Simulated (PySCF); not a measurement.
Species: BMe2(k2-BH4), C2H10B2.
Cartesian coordinates in Å at the PBE0-D3(BJ)/def2-SVP level; atoms count from 1:
```
atom  x, y, z in Å
B1     0.042   -0.043    0.033
C2    -0.239   -0.502    1.521
H3    -0.265   -1.603    1.579
H4    -1.178   -0.115    1.942
H5     0.589   -0.183    2.176
C6     1.358   -0.478   -0.732
H7     1.431   -1.577   -0.766
H8     2.245   -0.132   -0.176
H9     1.428   -0.097   -1.761
B10   -1.154    0.996   -0.802
H11   -2.153    1.327   -0.213
H12   -0.940    1.347   -1.935
H13   -1.058   -0.299   -0.747
H14   -0.127    1.316   -0.073
```

Level of theory: PBE0-D3(BJ)/def2-SVP geometry optimisation, gas phase in PySCF.

Task: Which atoms are bound to B1, and at what distances?

Result: 5 atoms: H13 1.373 Å, H14 1.374 Å, C2 1.582 Å, C6 1.582 Å, B10 1.791 Å. The nearest atom not counted as bound is H8, at 2.21 Å (others tie with it).

Task: List the angles at B1.

Result: 
```tsv
angle	degrees	distance of the outer atoms (Å)
C2–B1–C6	121.5	2.76
C6–B1–B10	119.3	2.91
C2–B1–B10	119.2	2.91
C6–B1–H13	109.9	2.42
C2–B1–H14	109.8	2.42
C2–B1–H13	109.8	2.42
C6–B1–H14	109.7	2.42
H13–B1–H14	92.4	1.98
B10–B1–H13	46.2	1.30
B10–B1–H14	46.2	1.30
```

Task: Describe the arrangement about B1 in numbers.

Result: τ5 = (β − α)/60° = 0.04 from the two widest angles, 121.5° and 119.3° (0 for a square pyramid, 1 for a trigonal bipyramid). Some of the bound atoms are bonded to each other.

Task: Which atoms are bound to B10, and at what distances?

Result: 5 atoms: H12 1.206 Å, H11 1.206 Å, H14 1.299 Å, H13 1.300 Å, B1 1.791 Å. The nearest atom not counted as bound is C2, at 2.91 Å (others tie with it).

Task: List the angles at B10.

Result: 
| angle | degrees | distance of the outer atoms (Å) |
| --- | --- | --- |
| H11–B10–H12 | 121.7 | 2.11 |
| B1–B10–H12 | 119.3 | 2.60 |
| B1–B10–H11 | 119.0 | 2.60 |
| H12–B10–H13 | 108.5 | 2.03 |
| H12–B10–H14 | 108.4 | 2.03 |
| H11–B10–H13 | 108.3 | 2.03 |
| H11–B10–H14 | 108.2 | 2.03 |
| H13–B10–H14 | 99.4 | 1.98 |
| B1–B10–H14 | 49.7 | 1.37 |
| B1–B10–H13 | 49.7 | 1.37 |

Task: Describe the arrangement about B10 in numbers.

Result: τ5 = (β − α)/60° = 0.04 from the two widest angles, 121.7° and 119.3° (0 for a square pyramid, 1 for a trigonal bipyramid). Some of the bound atoms are bonded to each other. The B–H distances aren't all alike: 1.206 to 1.300 Å.

Task: What are the other bond lengths?

Result: C2–H3 and 5 like bonds 1.102 Å.

Task: Give some angles away from the centre.

Result: B1–H13–B10 84.1°.

Task: What are the rotational constants (commonest isotopes, rigid rotor)?

Result: A = 7039, B = 6629, C = 3667 MHz: an asymmetric top.

Point group: C2v (tolerance 0.08 Å). Charge 0, singlet. No frequency check.

The PBE0-D3(BJ)/def2-SVP geometry optimisation behind this (14 atoms in its input) took 60 s of wall time on one thread of Intel Xeon at 2.7 GHz, with a peak memory of 0.42 GiB. The host was shared with other jobs.
